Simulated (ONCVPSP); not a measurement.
PBE ONCV dataset for lawrencium, fully relativistic all-electron reference.

ONCVPSP 4.0.1 was run on this input:

```
# ATOM AND REFERENCE CONFIGURATION
# atsym  z   nc   nv     iexc    psfile
  Lr 103.00   14    4        4      upf
#
#   n    l    f
    1    0    2.00
    2    0    2.00
    2    1    6.00
    3    0    2.00
    3    1    6.00
    3    2   10.00
    4    0    2.00
    4    1    6.00
    4    2   10.00
    4    3   14.00
    5    0    2.00
    5    1    6.00
    5    2   10.00
    5    3   14.00
    6    0    2.00
    6    1    6.00
    6    2    2.00
    7    0    1.00
#
# PSEUDOPOTENTIAL AND OPTIMIZATION
# lmax
    2
#
#   l,   rc,      ep,       ncon, nbas, qcut
    0    2.15    0.00    4    8    6.80
    1    2.15    0.00    4    7    5.70
    2    3.40    0.00    4    9    4.40
#
# LOCAL POTENTIAL
# lloc, lpopt,  rc(5),   dvloc0
    4    5    1.95    1.00
#
# VANDERBILT-KLEINMAN-BYLANDER PROJECTORs
# l, nproj, debl
    0    3    3.20
    1    2    1.30
    2    2    1.40
#
# MODEL CORE CHARGE
# icmod, fcfact, rcfact
    3    2.50    1.05
#
# LOG DERIVATIVE ANALYSIS
# epsh1, epsh2, depsh
   -4.00    5.00    0.02
#
# OUTPUT GRID
# rlmax, drl
    6.00    0.01
#
# TEST CONFIGURATIONS
# ncnf
    4
# nvcnf
#   n    l    f
    4
    6    0    2.00
    6    1    6.00
    6    2    1.00
    7    0    2.00
#
    4
    6    0    2.00
    6    1    6.00
    6    2    1.00
    7    0    1.00
#
    4
    6    0    2.00
    6    1    6.00
    6    2    1.00
    7    0    0.00
#
    5
    6    0    2.00
    6    1    6.00
    6    2    1.00
    7    0    0.00
    7    1    2.00
#
```

Command:

```bash
oncvpspr.x < Lr.dat > Lr.out
```

Resulting log (shortened: citation, most of the input echo, consistency checks and plot data are left out):

```
ONCVPSP  (Optimized Norm-Conservinng Vanderbilt PSeudopotential)
relativistic version 4.0.1

#   n    l    f        energy (Ha)
    1    0    2.00    -5.6537936D+03
    2    0    2.00    -1.1044023D+03
    2    1    6.00    -8.1607717D+02    -1.0676751D+03
    3    0    2.00    -2.8829835D+02
    3    1    6.00    -2.1212979D+02    -2.7180864D+02
    3    2   10.00    -1.7648880D+02    -1.8763940D+02
    4    0    2.00    -7.8041740D+01
    4    1    6.00    -5.3998586D+01    -7.0414060D+01
    4    2   10.00    -3.9552952D+01    -4.2403992D+01
    4    3   14.00    -2.3470494D+01    -2.4276268D+01
    5    0    2.00    -1.8237728D+01
    5    1    6.00    -1.0691997D+01    -1.5051086D+01
    5    2   10.00    -5.5060160D+00    -6.1420651D+00
    5    3   14.00    -3.6441519D-01    -4.6163657D-01
    6    0    2.00    -2.5764306D+00
    6    1    6.00    -9.3927644D-01    -1.6125729D+00
    6    2    2.00    -3.9769163D-02    -6.1199913D-02
    7    0    1.00    -1.9129489D-01

Reference configufation results
  iterations    34
  all-electron total energy (Ha)   -3.77853504D+04

Begin loop to  construct optimized pseudo wave functions
and semi-local pseudopoentials for all angular momenta

   Wellstate for l =  0  n =  9 kap= -1
     eigenvalue =   3.0087
     asymptotic potential =   3.5087
     half-point radius =  3.7903

Calculating optimized projector #   1

 for l=   0

    Fraction of norm inside rc  0.984344
    Optimizing pswf for qcut=   6.79 a_B^-1,  ecut=  23.07 Ha
    Residual kinetic energy error=  5.16D-08 Ha

    Energy error per electron        Cutoff
         Ha          eV             Ha
         0.01000     0.27211        9.64
         0.00100     0.02721       13.55
         0.00010     0.00272       16.52
         0.00001     0.00027       18.81

Calculating optimized projector #   2

 for l=   0

    Fraction of norm inside rc  0.108516
    Optimizing pswf for qcut=   6.79 a_B^-1,  ecut=  23.07 Ha
    Residual kinetic energy error=  1.63D-07 Ha

    Energy error per electron        Cutoff
         Ha          eV             Ha
         0.01000     0.27211        7.24
         0.00100     0.02721       12.93
         0.00010     0.00272       16.53
         0.00001     0.00027       19.20

Calculating optimized projector #   3

 for l=   0

    Fraction of norm inside rc  0.130124
    Optimizing pswf for qcut=   6.79 a_B^-1,  ecut=  23.07 Ha
    Residual kinetic energy error=  6.11D-06 Ha

    Energy error per electron        Cutoff
         Ha          eV             Ha
         0.01000     0.27211       13.12
         0.00100     0.02721       17.61
         0.00010     0.00272       20.38
         0.00001     0.00027       23.11

   Wellstate for l =  1  n =  7 kap= -2
     eigenvalue =   0.3607
     asymptotic potential =   0.8607
     half-point radius =  3.8366

Calculating optimized projector #   1

 for l=   1

    Fraction of norm inside rc  0.851590
    Optimizing pswf for qcut=   5.71 a_B^-1,  ecut=  16.28 Ha
    Residual kinetic energy error=  1.24D-05 Ha

    Energy error per electron        Cutoff
         Ha          eV             Ha
         0.01000     0.27211        4.96
         0.00100     0.02721       10.70
         0.00010     0.00272       13.82
         0.00001     0.00027       17.73

Calculating optimized projector #   2

 for l=   1

    Fraction of norm inside rc  0.122336
    Optimizing pswf for qcut=   5.71 a_B^-1,  ecut=  16.28 Ha
    Residual kinetic energy error=  3.09D-05 Ha

    Energy error per electron        Cutoff
         Ha          eV             Ha
         0.01000     0.27211        4.59
         0.00100     0.02721       11.13
         0.00010     0.00272       14.78
         0.00001     0.00027       22.53

   Wellstate for l =  1  n =  7 kap=  1
     eigenvalue =  -0.3126

Calculating optimized projector #   1

 for l=   1

    Fraction of norm inside rc  0.956293
    Optimizing pswf for qcut=   5.71 a_B^-1,  ecut=  16.28 Ha
    Residual kinetic energy error=  3.03D-07 Ha

    Energy error per electron        Cutoff
         Ha          eV             Ha
         0.01000     0.27211        8.11
         0.00100     0.02721       10.36
         0.00010     0.00272       12.21
         0.00001     0.00027       13.61

Calculating optimized projector #   2

 for l=   1

    Fraction of norm inside rc  0.142790
    Optimizing pswf for qcut=   5.71 a_B^-1,  ecut=  16.28 Ha
    Residual kinetic energy error=  2.05D-05 Ha

    Energy error per electron        Cutoff
         Ha          eV             Ha
         0.01000     0.27211        6.81
         0.00100     0.02721        8.91
         0.00010     0.00272       11.36
         0.00001     0.00027       23.53

   Wellstate for l =  2  n =  8 kap= -3
     eigenvalue =   1.3602
     asymptotic potential =   1.8602
     half-point radius =  5.2959

Calculating optimized projector #   1

 for l=   2

    Fraction of norm inside rc  0.542173
    Optimizing pswf for qcut=   4.40 a_B^-1,  ecut=   9.67 Ha
    Residual kinetic energy error=  2.30D-07 Ha

    Energy error per electron        Cutoff
         Ha          eV             Ha
         0.01000     0.27211        4.15
         0.00100     0.02721        5.83
         0.00010     0.00272        7.11
         0.00001     0.00027        8.25

Calculating optimized projector #   2

 for l=   2

    Fraction of norm inside rc  0.345392
    Optimizing pswf for qcut=   4.40 a_B^-1,  ecut=   9.67 Ha
    Residual kinetic energy error=  2.52D-06 Ha

    Energy error per electron        Cutoff
         Ha          eV             Ha
         0.01000     0.27211        5.94
         0.00100     0.02721        7.43
         0.00010     0.00272        8.46
         0.00001     0.00027        9.27

   Wellstate for l =  2  n =  8 kap=  2
     eigenvalue =   1.3388

Calculating optimized projector #   1

 for l=   2

    Fraction of norm inside rc  0.653569
    Optimizing pswf for qcut=   4.40 a_B^-1,  ecut=   9.67 Ha
    Residual kinetic energy error=  4.99D-07 Ha

    Energy error per electron        Cutoff
         Ha          eV             Ha
         0.01000     0.27211        4.64
         0.00100     0.02721        6.28
         0.00010     0.00272        7.48
         0.00001     0.00027        8.57

Calculating optimized projector #   2

 for l=   2

    Fraction of norm inside rc  0.359132
    Optimizing pswf for qcut=   4.40 a_B^-1,  ecut=   9.67 Ha
    Residual kinetic energy error=  7.13D-06 Ha

    Energy error per electron        Cutoff
         Ha          eV             Ha
         0.01000     0.27211        6.25
         0.00100     0.02721        7.73
         0.00010     0.00272        8.71
         0.00001     0.00027        9.64

Construct Vanderbilt / Kleinmman-Bylander projectors

B matrix Hermiticity error, ll=  0  kap= -1
   1   2    3.2394D-04
   1   3    9.2485D-04
   2   3   -1.9657D-04

  Orthonormal projector coefficients  7.6920E+00  5.3650E-01 -4.4978E-01

B matrix Hermiticity error, ll=  1  kap= -2
   1   2    1.7522D-04

  Orthonormal projector coefficients  2.5591E+00 -7.6948E-02

B matrix Hermiticity error, ll=  1  kap=  1
   1   2    2.9401D-04

  Orthonormal projector coefficients  1.3018E+00 -7.0902E-01

B matrix Hermiticity error, ll=  2  kap= -3
   1   2   -6.4951D-05

  Orthonormal projector coefficients  1.0752E+00 -1.9124E-01

B matrix Hermiticity error, ll=  2  kap=  2
   1   2   -7.7330D-05

  Orthonormal projector coefficients  1.8770E+00 -1.4256E-01

 Orthonormal scalar projector coefficients, l =  1
  2.0322E+00 -1.7848E-01 -1.0426E-02  9.0460E-03

 Orthonormal spin-orbit projector coefficients, l =  1
  1.3616E+00 -1.5209E-01  6.0924E-02 -1.0846E-02

 Orthonormal scalar projector coefficients, l =  2
  1.3554E+00 -1.4521E-01  1.4898E-02 -9.3574E-04

 Orthonormal spin-orbit projector coefficients, l =  2
 -4.2207E-01  6.7948E-02  1.6497E-02 -2.5773E-03

Model core correction analysis
  based on d2Exc/dn_idn_j

d2excae - all-electron derivatives

   -1.960418D-02   -1.467310D-02   -2.540695D-03   -1.080365D-03
   -1.467311D-02   -1.570705D-02   -5.715145D-03   -2.953729D-03
   -2.540678D-03   -5.715075D-03   -1.317904D-02   -1.533345D-02
   -1.080298D-03   -2.953376D-03   -1.533262D-02   -2.064253D-02

d2excps - pseudofunction derivatives with no core correction

   -5.279294D-02   -3.213271D-02   -4.376330D-03   -3.166129D-03
   -3.213462D-02   -2.979500D-02   -9.242763D-03   -4.863771D-03
   -4.376294D-03   -9.242608D-03   -1.869396D-02   -2.096695D-02
   -3.166696D-03   -4.862325D-03   -2.096492D-02   -2.787402D-02

rms 2nd derivative error    1.146597E-02

rmatch, rhocmatch    1.3781    3.4498

Teter function model core charge with specified parameters

d2excps - pseudofunction derivatives with core correction

   -4.016620D-02   -2.724838D-02   -4.149872D-03   -2.352434D-03
   -2.724882D-02   -2.722462D-02   -9.117736D-03   -4.589244D-03
   -4.149739D-03   -9.117594D-03   -1.867674D-02   -2.094238D-02
   -2.352151D-03   -4.587782D-03   -2.094035D-02   -2.780025D-02

rms 2nd derivative error    8.112555E-03

Pseudoatom total energy  -41.357097

Diagnostic tests using Vanderbilt-Kleinman-Bylander pseudopotentials
  relativistic with J = L +/- 1/2 projectors

   l  kap   rcore       rmatch      e in        delta e    norm test   slope test

   0  -1   2.1584543   2.2239897  -2.5764306   0.0000022   1.0002533   1.0002350
   0  -1   2.1584543   2.2239897  -0.1912949   0.0000014   1.0000295   1.0000212
   0  -1   2.1584543   2.2239897   3.0087051   0.0000125   1.0003665   1.0003665

   1  -2   2.1584543   2.2239897  -0.9392764  -0.0000024   1.0001377   1.0001451
   1   1   2.1584543   2.2239897  -1.6125729   0.0000018   1.0002029   1.0001971
   1  -2   2.1584543   2.2239897   0.3607236   0.0000031   1.0002373   1.0002373
   1   1   2.1584543   2.2239897   0.2088252   0.0000106   1.0001924   1.0001924

   2  -3   3.4008651   3.5041227  -0.0397692  -0.0000002   1.0000175   1.0000209
   2   2   3.4008651   3.5041227  -0.0611999   0.0000002   1.0000169   1.0000110
   2  -3   3.4008651   3.5041227   1.3602308   0.0000072   1.0000650   1.0000650
   2   2   3.4008651   3.5041227   1.3305594   0.0000066   1.0000683   1.0000683

Diagnostic tests using Vanderbilt-Kleinman-Bylander pseudopotentials
  relativistic with scalar and spin-orbit non-local projectors

   l  kap   rcore       rmatch      e in        delta e    norm test   slope test

   0  -1   2.1584543   2.2239897  -2.5764306   0.0000022   1.0002533   1.0002350
   0  -1   2.1584543   2.2239897  -0.1912949   0.0000014   1.0000295   1.0000212
   0  -1   2.1584543   2.2239897   3.0087051   0.0000125   1.0003665   1.0003665

   1  -2   2.1584543   2.2239897  -0.9392764  -0.0000024   1.0001377   1.0001451
   1   1   2.1584543   2.2239897  -1.6125729   0.0000018   1.0002029   1.0001971
   1  -2   2.1584543   2.2239897   0.3607236   0.0000031   1.0002373   1.0002373
   1   1   2.1584543   2.2239897   0.2088252   0.0000106   1.0001924   1.0001924

   2  -3   3.4008651   3.5041227  -0.0397692   0.0001132   1.0001644   1.0027537
   2   2   3.4008651   3.5041227  -0.0611999   0.0001365   0.9999861   1.0016708
   2  -3   3.4008651   3.5041227   1.3602308   0.0000146   1.0000390   1.0000390
   2   2   3.4008651   3.5041227   1.3305594   0.0000220   1.0000332   1.0000332

Ghost test for J = L + 1/2

 Testing for bound ghosts
   n   l    E NL Schr. Eq   E Basis Diag.   E Cutoff

   1   0       -2.576428       -2.576428     75.58
   2   0       -0.191293       -0.174606     75.58

   2   1       -0.939279       -0.939269     48.25

   3   2       -0.039769       -0.037716     38.30

 Testing for highly-localized positive-energy ghosts
       l    <radius>/rc     E Basis Diag.   E Cutoff

Ghost test for J = L - 1/2

 Testing for bound ghosts
   n   l    E NL Schr. Eq   E Basis Diag.   E Cutoff

   1   0       -2.576428       -2.576428     75.58
   2   0       -0.191293       -0.174606     75.58

   2   1       -1.612571       -1.612571     48.25

   3   2       -0.061200       -0.060290     38.30

 Testing for highly-localized positive-energy ghosts
       l    <radius>/rc     E Basis Diag.   E Cutoff

Test configuration 0

   n   l kap    f        eae           eps        diff
   1   0  -1  2.0000-5653.79361273
   2   0  -1  2.0000-1104.40232479
   2   1  -2  4.0000 -816.07716557
   2   1   1  2.0000-1067.67513877
   3   0  -1  2.0000 -288.29834570
   3   1  -2  4.0000 -212.12979225
   3   1   1  2.0000 -271.80864483
   3   2  -3  6.0000 -176.48879947
   3   2   2  4.0000 -187.63940408
   4   0  -1  2.0000  -78.04174018
   4   1  -2  4.0000  -53.99858632
   4   1   1  2.0000  -70.41405964
   4   2  -3  6.0000  -39.55295206
   4   2   2  4.0000  -42.40399249
   4   3  -4  8.0000  -23.47049401
   4   3   3  6.0000  -24.27626792
   5   0  -1  2.0000  -18.23772802
   5   1  -2  4.0000  -10.69199718
   5   1   1  2.0000  -15.05108607
   5   2  -3  6.0000   -5.50601605
   5   2   2  4.0000   -6.14206513
   5   3  -4  8.0000   -0.36441519
   5   3   3  6.0000   -0.46163657
   6   0  -1  2.0000   -2.57643060   -2.57642837    2.23E-06
   6   1  -2  4.0000   -0.93927644   -0.93927888   -2.44E-06
   6   1   1  2.0000   -1.61257287   -1.61257106    1.82E-06
   6   2  -3  1.2000   -0.03976916   -0.03976941   -2.43E-07
   6   2   2  0.8000   -0.06119991   -0.06119973    1.82E-07
   7   0  -1  1.0000   -0.19129489   -0.19129350    1.40E-06

    Total energies and differences
      AE_ref= -3.77853504E+04  AE_tst= -3.77853504E+04  dif=  0.00E+00
      PS_ref= -4.13570967E+01  PS_tst= -4.13570967E+01  dif=  6.39E-14
      PSP excitation error= -6.39E-14

Test configuration 1

   n   l kap    f        eae           eps        diff
   1   0  -1  2.0000-5653.80131348
   2   0  -1  2.0000-1104.41219529
   2   1  -2  4.0000 -816.08714783
   2   1   1  2.0000-1067.68478536
   3   0  -1  2.0000 -288.30807482
   3   1  -2  4.0000 -212.13951598
   3   1   1  2.0000 -271.81837968
   3   2  -3  6.0000 -176.49865632
   3   2   2  4.0000 -187.64928396
   4   0  -1  2.0000  -78.05147590
   4   1  -2  4.0000  -54.00838065
   4   1   1  2.0000  -70.42379503
   4   2  -3  6.0000  -39.56278465
   4   2   2  4.0000  -42.41381062
   4   3  -4  8.0000  -23.48027322
   4   3   3  6.0000  -24.28604209
   5   0  -1  2.0000  -18.24781661
   5   1  -2  4.0000  -10.70239576
   5   1   1  2.0000  -15.06121906
   5   2  -3  6.0000   -5.51692659
   5   2   2  4.0000   -6.15281750
   5   3  -4  8.0000   -0.37581581
   5   3   3  6.0000   -0.47308342
   6   0  -1  2.0000   -2.58908630   -2.58785540    1.23E-03
   6   1  -2  4.0000   -0.94886990   -0.94849427    3.76E-04
   6   1   1  2.0000   -1.62448349   -1.62391249    5.71E-04
   6   2  -3  0.6000   -0.04044954   -0.04054946   -9.99E-05
   6   2   2  0.4000   -0.06324199   -0.06320502    3.70E-05
   7   0  -1  2.0000   -0.19134024   -0.19169730   -3.57E-04

    Total energies and differences
      AE_ref= -3.77853504E+04  AE_tst= -3.77854928E+04  dif= -1.42E-01
      PS_ref= -4.13570967E+01  PS_tst= -4.14996699E+01  dif= -1.43E-01
      PSP excitation error=  1.53E-04

Test configuration 2

   n   l kap    f        eae           eps        diff
   1   0  -1  2.0000-5654.05462242
   2   0  -1  2.0000-1104.66395891
   2   1  -2  4.0000 -816.33881608
   2   1   1  2.0000-1067.93674285
   3   0  -1  2.0000 -288.55941067
   3   1  -2  4.0000 -212.39083595
   3   1   1  2.0000 -272.06974216
   3   2  -3  6.0000 -176.74993062
   3   2   2  4.0000 -187.90056841
   4   0  -1  2.0000  -78.30285392
   4   1  -2  4.0000  -54.25974608
   4   1   1  2.0000  -70.67517331
   4   2  -3  6.0000  -39.81412813
   4   2   2  4.0000  -42.66515939
   4   3  -4  8.0000  -23.73159166
   4   3   3  6.0000  -24.53735995
   5   0  -1  2.0000  -18.49912092
   5   1  -2  4.0000  -10.95371793
   5   1   1  2.0000  -15.31252690
   5   2  -3  6.0000   -5.76819350
   5   2   2  4.0000   -6.40409510
   5   3  -4  8.0000   -0.62693135
   5   3   3  6.0000   -0.72427433
   6   0  -1  2.0000   -2.84054887   -2.84402201   -3.47E-03
   6   1  -2  4.0000   -1.19965934   -1.20188112   -2.22E-03
   6   1   1  2.0000   -1.87604167   -1.87925567   -3.21E-03
   6   2  -3  0.6000   -0.25947480   -0.25945530    1.95E-05
   6   2   2  0.4000   -0.28963773   -0.28966967   -3.19E-05
   7   0  -1  1.0000   -0.40326043   -0.40294092    3.20E-04

    Total energies and differences
      AE_ref= -3.77853504E+04  AE_tst= -3.77851986E+04  dif=  1.52E-01
      PS_ref= -4.13570967E+01  PS_tst= -4.12053208E+01  dif=  1.52E-01
      PSP excitation error=  2.71E-05

Test configuration 3

psatom_r: WARNING lschvkbb convergence error n,l,kap,iter=   3   2  -3

ea(ii),et,emin,emax -3.976941E-02 -4.374635E-02 -4.374635E-02 -4.374635E-02

psatom_r: WARNING lschvkbb convergence error n,l,kap,iter=   1   0  -1

ea(ii),et,emin,emax -2.583297E+00 -2.324967E+00 -2.324967E+00 -2.324967E+00

psatom_r: WARNING lschvkbb convergence error n,l,kap,iter=   2   1  -2

ea(ii),et,emin,emax -9.458288E-01 -8.512460E-01 -8.512460E-01 -8.512460E-01

psatom_r: WARNING lschvkbb convergence error n,l,kap,iter=   3   2  -3

ea(ii),et,emin,emax -3.976941E-02 -3.579247E-02 -3.579247E-02 -3.579247E-02

psatom_r: WARNING lschvkbb convergence error n,l,kap,iter=   2   0  -1

ea(ii),et,emin,emax -1.961111E-01 -1.765000E-01 -1.765000E-01 -1.765000E-01
run_config_r: WARNING for fully non-local PS atom,
 WARNING no output for configuration 4

Test configuration 4

psatom_r: WARNING lschvkbb convergence error n,l,kap,iter=   3   2  -3

ea(ii),et,emin,emax -3.976941E-02 -4.374635E-02 -4.374635E-02 -4.374635E-02

psatom_r: WARNING lschvkbb convergence error n,l,kap,iter=   1   0  -1

ea(ii),et,emin,emax -2.583297E+00 -2.324967E+00 -2.324967E+00 -2.324967E+00

psatom_r: WARNING lschvkbb convergence error n,l,kap,iter=   2   1  -2

ea(ii),et,emin,emax -9.458288E-01 -8.512460E-01 -8.512460E-01 -8.512460E-01

psatom_r: WARNING lschvkbb convergence error n,l,kap,iter=   3   2  -3

ea(ii),et,emin,emax -3.976941E-02 -3.579247E-02 -3.579247E-02 -3.579247E-02

psatom_r: WARNING lschvkbb convergence error n,l,kap,iter=   2   0  -1

ea(ii),et,emin,emax -1.961111E-01 -1.765000E-01 -1.765000E-01 -1.765000E-01
run_config_r: WARNING for fully non-local PS atom,
 WARNING no output for configuration 5
```

The run took about 11 s on one core of a shared server CPU.
